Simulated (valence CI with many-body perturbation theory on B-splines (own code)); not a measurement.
**Mt XCV: calculated level list**

Computed by valence CI with perturbative core correlation (CI+MBPT): five valence electrons over a frozen Dirac-Fock core [Ne], radial functions for each j: 11 s, 11 p, 10 d, 8 f, 5 g, 2 h, with the one-electron correlation potential Σ1, the two-electron term Σ2, the three-electron term Σ3, Breit, model QED; selected CI, second order for the rest, scaled by the run's own slope (own B-spline code, finite nucleus).

No measured spectrum was set against this ion. As an estimate, large intervals hold to a few tenths of a per cent, small ones and those within an open d or f shell to about a per cent. Among the levels kept, up to 3900 cm⁻¹ of a level comes from second order outside the variational space, and about a tenth of that is noise between levels of different J, which matters for small intervals.

Levels 91 to 135 of 181, with energies above the lowest level, (3s^2 3p1/2^2 3p3/2) J=3/2. "Leading %" is the weight of the configuration and term that name the level; weights of strongly mixed levels are sums over their largest components and can fall short. In the jj column 3d3/2^4 stands for four electrons in 3d with j = 3/2. Lifetimes count E1, E2, E3, M1 and M2 decay at the calculated energies, and are blank where another channel may lead or the interval is too uncertain; long ones can be off by a factor of two.

```
No.  Configuration  Term    J  E (× 10³ cm⁻¹)  Leading %                     Leading jj  Lifetime       g
 91        3s3p³3d   ²F°  7/2           46960         29  3s 3p1/2 3p3/2^2 3d3/2 (82 %)   11.8 fs   1.125
 92        3s3p³3d   ⁴D°  1/2           46992         44  3s 3p1/2 3p3/2^2 3d3/2 (77 %)   12.8 fs   0.504
 93        3s3p³3d   ⁴D°  5/2           47014         22  3s 3p1/2 3p3/2^2 3d3/2 (94 %)   9.07 fs   1.218
 94        3s3p³3d   ⁴F°  3/2           47141         37  3s 3p1/2 3p3/2^2 3d3/2 (92 %)   6.87 fs   0.799
 95        3s3p³3d   ²G°  7/2           47175         52  3s 3p1/2 3p3/2^2 3d3/2 (97 %)   5.92 fs   1.063
 96        3s3p³3d   ²F°  5/2           47194         30  3s 3p1/2 3p3/2^2 3d3/2 (99 %)   6.36 fs   1.040
 97        3s3p³3d   ⁴P°  3/2           47210         28  3s 3p1/2 3p3/2^2 3d3/2 (85 %)   5.15 fs   1.381
 98        3s3p³3d   ²F°  5/2           47219         32  3s 3p1/2 3p3/2^2 3d3/2 (92 %)   6.80 fs   1.014
 99        3s3p³3d   ²D°  5/2           47421         12  3s 3p1/2 3p3/2^2 3d3/2 (66 %)   5.59 fs   1.001
100        3s3p³3d   ²P°  3/2           47487         14  3s 3p1/2 3p3/2^2 3d3/2 (69 %)   6.50 fs   1.187
101        3s3p³3d   ⁴D°  1/2           47538         49  3s 3p1/2 3p3/2^2 3d3/2 (89 %)   5.03 fs   0.354
102            3p⁵   ²P°  3/2           47557         19      3s^2 3p3/2 3d3/2^2 (41 %)   3.79 fs   1.037
103        3s3p³3d   ²P°  1/2           47603         36  3s 3p1/2 3p3/2^2 3d3/2 (86 %)   3.40 fs   1.148
104       3s²3p3d²   ²G°  7/2           47836         29      3s^2 3p3/2 3d3/2^2 (80 %)   3.93 fs   1.006
105       3s²3p²3d    ²F  7/2           47961         50      3s^2 3p3/2^2 3d5/2 (99 %)   2.79 ps   1.223
106       3s²3p²3d    ⁴F  9/2           47974         65      3s^2 3p3/2^2 3d5/2 (99 %)   2.99 ps   1.227
107       3s²3p3d²   ⁴F°  5/2           48016         16      3s^2 3p3/2 3d3/2^2 (51 %)   2.80 fs   0.992
108       3s²3p3d²   ⁴D°  1/2           48049         36      3s^2 3p3/2 3d3/2^2 (51 %)   2.84 fs   0.524
109       3s²3p3d²   ⁴D°  3/2           48114         11      3s^2 3p3/2 3d3/2^2 (56 %)   3.02 fs   1.078
110       3s²3p²3d    ²P  1/2           48131         64      3s^2 3p3/2^2 3d5/2 (99 %)    551 fs   1.041
111       3s²3p3d²   ²P°  3/2           48329         18      3s^2 3p3/2 3d3/2^2 (51 %)   2.37 fs   1.235
112       3s²3p²3d    ²D  5/2           48377         72      3s^2 3p3/2^2 3d5/2 (99 %)   3.18 ps   1.182
113       3s²3p²3d    ²P  3/2           48495         46      3s^2 3p3/2^2 3d5/2 (98 %)    182 fs   1.187
114       3s²3p²3d    ²D  5/2           48555         51      3s^2 3p3/2^2 3d5/2 (98 %)    152 fs   1.189
115       3s3p²3d²    ⁶F  3/2           49296         17  3s 3p1/2 3p3/2 3d3/2^2 (79 %)    106 fs   0.886
116       3s3p²3d²    ⁶F  1/2           49418         48  3s 3p1/2 3p3/2 3d3/2^2 (94 %)   48.0 fs  -0.063
117       3s3p²3d²    ⁶G  5/2           49462         23  3s 3p1/2 3p3/2 3d3/2^2 (91 %)   58.7 fs   0.985
118       3s3p²3d²    ⁴G  7/2           49624         23  3s 3p1/2 3p3/2 3d3/2^2 (98 %)   23.4 fs   1.011
119          3p⁴3d    ⁴D  3/2           49760         14  3s 3p1/2 3p3/2 3d3/2^2 (54 %)   14.9 fs   1.085
120       3s3p²3d²    ²G  9/2           49795         27  3s 3p1/2 3p3/2 3d3/2^2 (99 %)   38.5 fs   1.073
121          3p⁴3d    ²F  7/2           49816         22   3p1/2^2 3p3/2^2 3d3/2 (63 %)   12.6 fs   1.060
122          3p⁴3d    ⁴P  1/2           49850         34   3p1/2^2 3p3/2^2 3d3/2 (64 %)   15.5 fs   1.638
123          3p⁴3d    ⁴D  5/2           49922         21   3p1/2^2 3p3/2^2 3d3/2 (69 %)   8.38 fs   1.054
124       3s3p²3d²    ⁴F  3/2           49991         22  3s 3p1/2 3p3/2 3d3/2^2 (66 %)   13.7 fs   0.842
125       3s3p²3d²    ⁴G  5/2           50153         28  3s 3p1/2 3p3/2 3d3/2^2 (93 %)   5.71 fs   0.911
126       3s3p²3d²    ⁴P  3/2           50159         15  3s 3p1/2 3p3/2 3d3/2^2 (81 %)   7.46 fs   1.181
127        3s3p³3d   ⁶D°  9/2           50189         45  3s 3p1/2 3p3/2^2 3d5/2 (96 %)   43.1 fs   1.343
128       3s3p²3d²    ²G  7/2           50216         26  3s 3p1/2 3p3/2 3d3/2^2 (94 %)   6.13 fs   0.945
129        3s3p³3d   ⁴D°  7/2           50243         45  3s 3p1/2 3p3/2^2 3d5/2 (95 %)   36.9 fs   1.356
130       3s3p²3d²    ⁴D  5/2           50282         18  3s 3p1/2 3p3/2 3d3/2^2 (99 %)   6.36 fs   1.166
131          3p⁴3d    ²D  3/2           50293         20  3s 3p1/2 3p3/2 3d3/2^2 (62 %)   6.53 fs   1.084
132       3s3p²3d²    ⁴D  3/2           50318         12  3s 3p1/2 3p3/2 3d3/2^2 (80 %)   5.02 fs   1.209
133       3s3p²3d²    ²D  5/2           50393         26  3s 3p1/2 3p3/2 3d3/2^2 (96 %)   8.39 fs   1.274
134       3s3p²3d²    ⁴P  1/2           50427         20  3s 3p1/2 3p3/2 3d3/2^2 (80 %)   3.77 fs   1.778
135       3s3p²3d²    ⁴D  7/2           50446         10  3s 3p1/2 3p3/2 3d3/2^2 (70 %)   3.77 fs   1.145
```

Where two levels of one J and parity lie close, their mixing, g and order are uncertain.

The calculation behind this took 2.1 min (wall time) on one thread of Intel Xeon Platinum 8488C (Sapphire Rapids). The host was shared, so the time is rough.
